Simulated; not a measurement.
Molecular dynamics of CH9NO2Si

Input file:

```yaml
crystal:
  periodic: [false, false, false]
  atoms:
    - { symbol: Si, position_ang: [-1.039055, 0.489578, -0.369428] }
    - { symbol: O, position_ang: [0.932303, 0.375249, -0.260559] }
    - { symbol: C, position_ang: [1.6931, -0.771944, 0.203814] }
    - { symbol: H, position_ang: [-2.39408, 0.706581, 0.305767] }
    - { symbol: H, position_ang: [-1.011896, 1.274116, -1.663231] }
    - { symbol: "N", position_ang: [-1.221003, -1.272479, -0.50682] }
    - { symbol: H, position_ang: [0.731484, 1.404398, 0.521921] }
    - { symbol: O, position_ang: [-0.256781, 1.830123, 0.918116] }
    - { symbol: H, position_ang: [2.427333, -0.441218, 0.959152] }
    - { symbol: H, position_ang: [1.029504, -1.533359, 0.651499] }
    - { symbol: H, position_ang: [2.237676, -1.217641, -0.64649] }
    - { symbol: H, position_ang: [-2.051425, -1.724541, -0.134717] }
    - { symbol: H, position_ang: [-0.573685, -1.892769, -0.986101] }
    - { symbol: H, position_ang: [-0.503476, 2.773905, 1.007077] }
basis:
  gaussian: { orbitals: "6-31G" }
hamiltonian:
  xc: pbe
  dispersion: d4
md:
  timestep: 0.5
  n_steps: 150
  ensemble: nve
  temperature: 300.0
  initial_velocities: maxwell_boltzmann
  seed: 9070
```

Command:

```bash
$ dft run input.yaml --threads 1 --pin off --max-ram 2048MiB --backend cpu --events-out ev --progress --plain --runs-dir out
```

It starts at the highest image of a converged band. Of that band: The profile has 2 maxima (images 2, 4) with wells between them (image 3): this band takes more than one step, which may be the mechanism or a detour left from its start path. A vibrational analysis at the climbing image gives one clearly imaginary mode, 442i cm⁻¹, and a faint second one (31i cm⁻¹) that may be numerical noise or a soft torsion: probably a first-order saddle point.

Output, in part (one step line in 2, the closing report, with atoms numbered from 0):

```
md step     0: t =     0.00 fs  T =   300.0 K  F+E_penalty+E_count = -14630.63941204 eV  E_kin = 0.465336 eV  conserved = -14630.17407604 eV  (27 SCF iters)
md step     2: t =     1.00 fs  T =   270.1 K  F+E_penalty+E_count = -14630.59250528 eV  E_kin = 0.419029 eV  conserved = -14630.17347615 eV  (29 SCF iters)
md step     4: t =     2.00 fs  T =   206.9 K  F+E_penalty+E_count = -14630.49295020 eV  E_kin = 0.320993 eV  conserved = -14630.17195727 eV  (29 SCF iters)
md step     6: t =     3.00 fs  T =   163.7 K  F+E_penalty+E_count = -14630.42555414 eV  E_kin = 0.253858 eV  conserved = -14630.17169622 eV  (29 SCF iters)
md step     8: t =     4.00 fs  T =   151.2 K  F+E_penalty+E_count = -14630.40724899 eV  E_kin = 0.234598 eV  conserved = -14630.17265058 eV  (28 SCF iters)
md step    10: t =     5.00 fs  T =   138.0 K  F+E_penalty+E_count = -14630.38689372 eV  E_kin = 0.213982 eV  conserved = -14630.17291189 eV  (30 SCF iters)
md step    12: t =     6.00 fs  T =   110.9 K  F+E_penalty+E_count = -14630.34436540 eV  E_kin = 0.171983 eV  conserved = -14630.17238199 eV  (30 SCF iters)
md step    14: t =     7.00 fs  T =    86.5 K  F+E_penalty+E_count = -14630.30611946 eV  E_kin = 0.134238 eV  conserved = -14630.17188180 eV  (30 SCF iters)
md step    16: t =     8.00 fs  T =    83.5 K  F+E_penalty+E_count = -14630.30131030 eV  E_kin = 0.129510 eV  conserved = -14630.17179987 eV  (24 SCF iters)
md step    18: t =     9.00 fs  T =   105.4 K  F+E_penalty+E_count = -14630.33557534 eV  E_kin = 0.163461 eV  conserved = -14630.17211425 eV  (24 SCF iters)
md step    20: t =    10.00 fs  T =   140.1 K  F+E_penalty+E_count = -14630.39000666 eV  E_kin = 0.217334 eV  conserved = -14630.17267291 eV  (30 SCF iters)
md step    22: t =    11.00 fs  T =   166.4 K  F+E_penalty+E_count = -14630.43135592 eV  E_kin = 0.258181 eV  conserved = -14630.17317535 eV  (30 SCF iters)
md step    24: t =    12.00 fs  T =   167.8 K  F+E_penalty+E_count = -14630.43324081 eV  E_kin = 0.260232 eV  conserved = -14630.17300926 eV  (28 SCF iters)
md step    26: t =    13.00 fs  T =   153.8 K  F+E_penalty+E_count = -14630.41054564 eV  E_kin = 0.238507 eV  conserved = -14630.17203909 eV  (29 SCF iters)
md step    28: t =    14.00 fs  T =   158.8 K  F+E_penalty+E_count = -14630.41802419 eV  E_kin = 0.246248 eV  conserved = -14630.17177603 eV  (29 SCF iters)
md step    30: t =    15.00 fs  T =   190.7 K  F+E_penalty+E_count = -14630.46856905 eV  E_kin = 0.295722 eV  conserved = -14630.17284688 eV  (30 SCF iters)
md step    32: t =    16.00 fs  T =   212.6 K  F+E_penalty+E_count = -14630.50331263 eV  E_kin = 0.329788 eV  conserved = -14630.17352426 eV  (29 SCF iters)
md step    34: t =    17.00 fs  T =   197.7 K  F+E_penalty+E_count = -14630.47972578 eV  E_kin = 0.306585 eV  conserved = -14630.17314039 eV  (30 SCF iters)
md step    36: t =    18.00 fs  T =   156.7 K  F+E_penalty+E_count = -14630.41546973 eV  E_kin = 0.243082 eV  conserved = -14630.17238757 eV  (30 SCF iters)
md step    38: t =    19.00 fs  T =   117.8 K  F+E_penalty+E_count = -14630.35450696 eV  E_kin = 0.182675 eV  conserved = -14630.17183204 eV  (29 SCF iters)
md step    40: t =    20.00 fs  T =   102.6 K  F+E_penalty+E_count = -14630.33094920 eV  E_kin = 0.159220 eV  conserved = -14630.17172914 eV  (24 SCF iters)
md step    42: t =    21.00 fs  T =   115.2 K  F+E_penalty+E_count = -14630.35084031 eV  E_kin = 0.178662 eV  conserved = -14630.17217853 eV  (23 SCF iters)
md step    44: t =    22.00 fs  T =   138.1 K  F+E_penalty+E_count = -14630.38709932 eV  E_kin = 0.214167 eV  conserved = -14630.17293205 eV  (30 SCF iters)
md step    46: t =    23.00 fs  T =   144.9 K  F+E_penalty+E_count = -14630.39787055 eV  E_kin = 0.224705 eV  conserved = -14630.17316590 eV  (30 SCF iters)
md step    48: t =    24.00 fs  T =   130.4 K  F+E_penalty+E_count = -14630.37457952 eV  E_kin = 0.202236 eV  conserved = -14630.17234342 eV  (30 SCF iters)
md step    50: t =    25.00 fs  T =   123.9 K  F+E_penalty+E_count = -14630.36403379 eV  E_kin = 0.192226 eV  conserved = -14630.17180747 eV  (30 SCF iters)
md step    52: t =    26.00 fs  T =   143.2 K  F+E_penalty+E_count = -14630.39463953 eV  E_kin = 0.222045 eV  conserved = -14630.17259436 eV  (30 SCF iters)
md step    54: t =    27.00 fs  T =   162.6 K  F+E_penalty+E_count = -14630.42535245 eV  E_kin = 0.252172 eV  conserved = -14630.17318087 eV  (30 SCF iters)
md step    56: t =    28.00 fs  T =   159.9 K  F+E_penalty+E_count = -14630.42082924 eV  E_kin = 0.248037 eV  conserved = -14630.17279229 eV  (30 SCF iters)
md step    58: t =    29.00 fs  T =   146.2 K  F+E_penalty+E_count = -14630.39887291 eV  E_kin = 0.226703 eV  conserved = -14630.17216961 eV  (30 SCF iters)
md step    60: t =    30.00 fs  T =   143.7 K  F+E_penalty+E_count = -14630.39480790 eV  E_kin = 0.222884 eV  conserved = -14630.17192412 eV  (30 SCF iters)
md step    62: t =    31.00 fs  T =   162.2 K  F+E_penalty+E_count = -14630.42377094 eV  E_kin = 0.251606 eV  conserved = -14630.17216500 eV  (30 SCF iters)
md step    64: t =    32.00 fs  T =   192.4 K  F+E_penalty+E_count = -14630.47118049 eV  E_kin = 0.298410 eV  conserved = -14630.17277089 eV  (29 SCF iters)
md step    66: t =    33.00 fs  T =   210.8 K  F+E_penalty+E_count = -14630.50042034 eV  E_kin = 0.326986 eV  conserved = -14630.17343464 eV  (30 SCF iters)
md step    68: t =    34.00 fs  T =   194.3 K  F+E_penalty+E_count = -14630.47478266 eV  E_kin = 0.301307 eV  conserved = -14630.17347572 eV  (30 SCF iters)
md step    70: t =    35.00 fs  T =   145.8 K  F+E_penalty+E_count = -14630.39854370 eV  E_kin = 0.226168 eV  conserved = -14630.17237576 eV  (30 SCF iters)
md step    72: t =    36.00 fs  T =   107.5 K  F+E_penalty+E_count = -14630.33816642 eV  E_kin = 0.166818 eV  conserved = -14630.17134836 eV  (24 SCF iters)
md step    74: t =    37.00 fs  T =   115.3 K  F+E_penalty+E_count = -14630.35082192 eV  E_kin = 0.178907 eV  conserved = -14630.17191516 eV  (24 SCF iters)
md step    76: t =    38.00 fs  T =   150.8 K  F+E_penalty+E_count = -14630.40681863 eV  E_kin = 0.233894 eV  conserved = -14630.17292485 eV  (29 SCF iters)
md step    78: t =    39.00 fs  T =   176.2 K  F+E_penalty+E_count = -14630.44634411 eV  E_kin = 0.273240 eV  conserved = -14630.17310362 eV  (29 SCF iters)
md step    80: t =    40.00 fs  T =   180.5 K  F+E_penalty+E_count = -14630.45270724 eV  E_kin = 0.279963 eV  conserved = -14630.17274418 eV  (30 SCF iters)
md step    82: t =    41.00 fs  T =   175.3 K  F+E_penalty+E_count = -14630.44430664 eV  E_kin = 0.271945 eV  conserved = -14630.17236175 eV  (30 SCF iters)
md step    84: t =    42.00 fs  T =   175.5 K  F+E_penalty+E_count = -14630.44438014 eV  E_kin = 0.272197 eV  conserved = -14630.17218328 eV  (29 SCF iters)
md step    86: t =    43.00 fs  T =   188.2 K  F+E_penalty+E_count = -14630.46421973 eV  E_kin = 0.291879 eV  conserved = -14630.17234052 eV  (30 SCF iters)
md step    88: t =    44.00 fs  T =   207.2 K  F+E_penalty+E_count = -14630.49424215 eV  E_kin = 0.321385 eV  conserved = -14630.17285686 eV  (29 SCF iters)
md step    90: t =    45.00 fs  T =   213.8 K  F+E_penalty+E_count = -14630.50492874 eV  E_kin = 0.331607 eV  conserved = -14630.17332127 eV  (29 SCF iters)
md step    92: t =    46.00 fs  T =   193.9 K  F+E_penalty+E_count = -14630.47373130 eV  E_kin = 0.300775 eV  conserved = -14630.17295621 eV  (30 SCF iters)
md step    94: t =    47.00 fs  T =   163.3 K  F+E_penalty+E_count = -14630.42534355 eV  E_kin = 0.253300 eV  conserved = -14630.17204330 eV  (30 SCF iters)
md step    96: t =    48.00 fs  T =   153.5 K  F+E_penalty+E_count = -14630.41020441 eV  E_kin = 0.238146 eV  conserved = -14630.17205843 eV  (28 SCF iters)
md step    98: t =    49.00 fs  T =   165.2 K  F+E_penalty+E_count = -14630.42890473 eV  E_kin = 0.256171 eV  conserved = -14630.17273339 eV  (28 SCF iters)
md step   100: t =    50.00 fs  T =   174.4 K  F+E_penalty+E_count = -14630.44334231 eV  E_kin = 0.270453 eV  conserved = -14630.17288915 eV  (28 SCF iters)
md step   102: t =    51.00 fs  T =   172.1 K  F+E_penalty+E_count = -14630.43954404 eV  E_kin = 0.266953 eV  conserved = -14630.17259092 eV  (29 SCF iters)
md step   104: t =    52.00 fs  T =   167.4 K  F+E_penalty+E_count = -14630.43196080 eV  E_kin = 0.259716 eV  conserved = -14630.17224459 eV  (29 SCF iters)
md step   106: t =    53.00 fs  T =   173.3 K  F+E_penalty+E_count = -14630.44088305 eV  E_kin = 0.268825 eV  conserved = -14630.17205830 eV  (30 SCF iters)
md step   108: t =    54.00 fs  T =   196.6 K  F+E_penalty+E_count = -14630.47717534 eV  E_kin = 0.304971 eV  conserved = -14630.17220464 eV  (29 SCF iters)
md step   110: t =    55.00 fs  T =   231.2 K  F+E_penalty+E_count = -14630.53136648 eV  E_kin = 0.358648 eV  conserved = -14630.17271856 eV  (30 SCF iters)
md step   112: t =    56.00 fs  T =   257.8 K  F+E_penalty+E_count = -14630.57313905 eV  E_kin = 0.399884 eV  conserved = -14630.17325547 eV  (30 SCF iters)
md step   114: t =    57.00 fs  T =   258.3 K  F+E_penalty+E_count = -14630.57387310 eV  E_kin = 0.400720 eV  conserved = -14630.17315287 eV  (29 SCF iters)
md step   116: t =    58.00 fs  T =   238.5 K  F+E_penalty+E_count = -14630.54247180 eV  E_kin = 0.370002 eV  conserved = -14630.17246937 eV  (30 SCF iters)
md step   118: t =    59.00 fs  T =   222.2 K  F+E_penalty+E_count = -14630.51705551 eV  E_kin = 0.344668 eV  conserved = -14630.17238722 eV  (30 SCF iters)
md step   120: t =    60.00 fs  T =   214.1 K  F+E_penalty+E_count = -14630.50483372 eV  E_kin = 0.332054 eV  conserved = -14630.17277972 eV  (30 SCF iters)
md step   122: t =    61.00 fs  T =   203.0 K  F+E_penalty+E_count = -14630.48742107 eV  E_kin = 0.314820 eV  conserved = -14630.17260083 eV  (29 SCF iters)
md step   124: t =    62.00 fs  T =   192.7 K  F+E_penalty+E_count = -14630.47131318 eV  E_kin = 0.298978 eV  conserved = -14630.17233539 eV  (29 SCF iters)
md step   126: t =    63.00 fs  T =   191.2 K  F+E_penalty+E_count = -14630.46906446 eV  E_kin = 0.296633 eV  conserved = -14630.17243178 eV  (28 SCF iters)
md step   128: t =    64.00 fs  T =   195.9 K  F+E_penalty+E_count = -14630.47633527 eV  E_kin = 0.303883 eV  conserved = -14630.17245211 eV  (29 SCF iters)
md step   130: t =    65.00 fs  T =   205.8 K  F+E_penalty+E_count = -14630.49146342 eV  E_kin = 0.319146 eV  conserved = -14630.17231785 eV  (29 SCF iters)
md step   132: t =    66.00 fs  T =   224.2 K  F+E_penalty+E_count = -14630.52023570 eV  E_kin = 0.347823 eV  conserved = -14630.17241277 eV  (30 SCF iters)
md step   134: t =    67.00 fs  T =   247.1 K  F+E_penalty+E_count = -14630.55608075 eV  E_kin = 0.383231 eV  conserved = -14630.17284972 eV  (30 SCF iters)
md step   136: t =    68.00 fs  T =   259.5 K  F+E_penalty+E_count = -14630.57564227 eV  E_kin = 0.402568 eV  conserved = -14630.17307463 eV  (30 SCF iters)
md step   138: t =    69.00 fs  T =   256.1 K  F+E_penalty+E_count = -14630.56987279 eV  E_kin = 0.397269 eV  conserved = -14630.17260336 eV  (27 SCF iters)
md step   140: t =    70.00 fs  T =   254.1 K  F+E_penalty+E_count = -14630.56625435 eV  E_kin = 0.394065 eV  conserved = -14630.17218921 eV  (29 SCF iters)
md step   142: t =    71.00 fs  T =   268.0 K  F+E_penalty+E_count = -14630.58822245 eV  E_kin = 0.415733 eV  conserved = -14630.17248940 eV  (29 SCF iters)
md step   144: t =    72.00 fs  T =   287.8 K  F+E_penalty+E_count = -14630.61941858 eV  E_kin = 0.446420 eV  conserved = -14630.17299824 eV  (29 SCF iters)
md step   146: t =    73.00 fs  T =   292.9 K  F+E_penalty+E_count = -14630.62759917 eV  E_kin = 0.454336 eV  conserved = -14630.17326269 eV  (29 SCF iters)
md step   148: t =    74.00 fs  T =   272.1 K  F+E_penalty+E_count = -14630.59502961 eV  E_kin = 0.422011 eV  conserved = -14630.17301882 eV  (29 SCF iters)
md step   150: t =    75.00 fs  T =   234.0 K  F+E_penalty+E_count = -14630.53530476 eV  E_kin = 0.362939 eV  conserved = -14630.17236613 eV  (26 SCF iters)
Total energy: -14630.53533939 eV, -537.6622567894 hartree
Atom 0 at    -0.953784     0.377128    -0.371744 Å, force     0.906672    -0.153317     0.216865 eV/Å
Atom 1 at     0.899669     0.404063    -0.230163 Å, force    -0.960280    -0.261747    -0.102067 eV/Å
Atom 2 at     1.605623    -0.816803     0.173230 Å, force    -0.072654    -0.278972    -0.766804 eV/Å
Atom 3 at    -2.064142     0.647312     0.611534 Å, force    -0.188373    -0.350249     0.044394 eV/Å
Atom 4 at    -1.102514     1.207070    -1.582092 Å, force    -0.085791     0.487989    -0.515701 eV/Å
Atom 5 at    -1.245037    -1.359252    -0.632364 Å, force    -0.320514     0.205188     0.090101 eV/Å
Atom 6 at     0.702517     1.888536     0.718507 Å, force    -0.660714     0.361450     0.177415 eV/Å
Atom 7 at    -0.257184     2.082898     1.009035 Å, force     0.395716    -0.304446    -0.142516 eV/Å
Atom 8 at     2.596852    -0.385917     0.402575 Å, force     0.161401    -0.783239     0.098474 eV/Å
Atom 9 at     1.115584    -1.284543     1.056044 Å, force     0.364632     0.013137    -0.166812 eV/Å
Atom 10 at     1.661382    -1.627182    -0.671202 Å, force     0.010683     1.309756     1.155148 eV/Å
Atom 11 at    -2.098415    -1.669331    -0.177495 Å, force     0.011205    -0.505499    -0.047466 eV/Å
Atom 12 at    -0.814719    -2.013655    -1.283083 Å, force    -0.040743     0.187312     0.116175 eV/Å
Atom 13 at    -0.580247     2.991184     1.188058 Å, force     0.478761     0.072636    -0.157206 eV/Å
Dipole moment:    -0.000136     0.064196     0.157725 e Å
```

The run went to its last step. The conserved energy stayed within 0.19 meV per atom of its start (net change 0.12 meV per atom), so the integration is sound. A run of 0.075 ps of so small a system gives no equilibrium averages. The orbitals stay closed-shell, which can raise the energy where a bond breaks towards radicals; this wasn't checked here. Limits of this set-up: no polarisation functions.

The step under study would form Si1–O8, O2–H7 and break Si1–O2, H7–O8. These pairs go: Si1–O8 2.02 → 2.30 Å, O2–H7 1.31 → 1.77 Å, Si1–O2 1.98 → 1.86 Å, H7–O8 1.15 → 1.02 Å. In the last frame they stand as before the step (other bonds may differ from the relaxed reactants and products). It ends as CH7NOSi + H2O. Pairs count as bonded within 1.25 times the sum of covalent radii (0.12 Å more for H–H).

Last frame:

```xyz
14
Properties=species:S:1:pos:R:3
Si -0.954 0.377 -0.372
O 0.900 0.404 -0.230
C 1.606 -0.817 0.173
H -2.064 0.647 0.612
H -1.103 1.207 -1.582
N -1.245 -1.359 -0.632
H 0.703 1.889 0.719
O -0.257 2.083 1.009
H 2.597 -0.386 0.403
H 1.116 -1.284 1.056
H 1.661 -1.627 -0.671
H -2.098 -1.669 -0.177
H -0.815 -2.014 -1.283
H -0.580 2.991 1.188
```

Time of the run: 7.3 min on 1 thread of Intel(R) Xeon(R) Platinum 8488C (Sapphire Rapids) (shared host), peak memory 0.14 GiB.
